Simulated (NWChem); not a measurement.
System: GaNH₃Cl₃; SMILES of its parts N.[Cl][Ga]([Cl])[Cl]

```xyz
8

Ga     0.0000     0.0000    -0.0417
Cl     0.1686    -2.1222     0.3455
Cl    -1.9222     0.9150     0.3455
Cl     1.7535     1.2071     0.3455
N      0.0000     0.0000    -2.1117
H      0.7901     0.5440    -2.4637
H     -0.8662     0.4123    -2.4637
H      0.0761    -0.9563    -2.4637
```
Atoms are numbered in this order, from 1.

Results from NWChem. Pople sets run with spherical d functions. Coordinates come from a PBE0/def2-SVP optimisation. Vzz is the largest principal value of the second derivative of the potential at the nucleus (NWChem prints the opposite sign); η is the asymmetry. Non-relativistic.

### Question
Predict the results for PBE0/6-31G*. Quantities: Vzz Ga1 (a.u.); η Ga1; Vzz Cl4 (a.u.); η Cl4; Vzz N5 (a.u.); η N5.

### Answer
```
Quantity        Result
--------------  ------
Vzz Ga1 (a.u.)   0.664
η Ga1             0.00
Vzz Cl4 (a.u.)   1.912
η Cl4             0.08
Vzz N5 (a.u.)   -0.476
η N5              0.00
```
